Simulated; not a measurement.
Reactions of C₄H₉B, SMILES `BC1(C)CC1`.

Program: an electronic-structure code. Geometries: PBE0-D4/def2-TZVP. ΔE: electronic, gas phase. CBS: MP2 limit from def2 TZ/QZ plus the TZ coupled-cluster correction, frozen cores. This one scheme is used for every species. Functionals use def2-TZVPP. Triplets are unrestricted, without spin–orbit coupling. def2 core potentials past Kr. For Te outer-core shells are correlated without core-valence functions, which leaves a few kJ/mol of doubt a bond. Each species was taken in one conformer, which may not be the lowest.

```json
{"reaction": "`BC1(C)CC1` → `B/C(C)=C/C`", "CCSD(T)/CBS(def2) (kcal/mol)": "?"}
{"reaction": "`BC1(C)CC1` + dimethylamine → `BN(C)C` + `CC1CC1`", "CCSD(T)/CBS(def2) (kcal/mol)": "-32.7"}
{"reaction": "`BC1(C)CC1` + `[NH2][AlH][OH]` → `B[O][AlH][NH2]` + `CC1CC1`", "CCSD(T)/CBS(def2) (kcal/mol)": "-27.5"}
{"reaction": "`BC1(C)CC1` → `BC1CC1` + `[CH2]` (triplet)", "CCSD(T)/CBS(def2) (kcal/mol)": "105.0"}
{"reaction": "`BC1(C)CC1` + H₂Te → `B[TeH]` + `CC1CC1`", "CCSD(T)/CBS(def2) (kcal/mol)": "-13.2"}
```

**Question.** Fill in the missing values. (An estimate is asked.)

**Answer.** The program gave: `BC1(C)CC1` → `B/C(C)=C/C`: -7.1 kcal/mol.

Largest T1 diagnostic: 0.015, for `B[TeH]`.

Wall times of runs on species here (3 to 14 atoms): PBE0-D4/def2-TZVPP single point (11 runs), 0.25 to 6 s each; CCSD(T)/def2-TZVPP single point (11 runs), 0.75 s to 8 min each. They ran on 2 to 4 threads of AMD EPYC 7R13 or Arm Neoverse V1 (where recorded). Some hosts were shared, and the program was a development build.
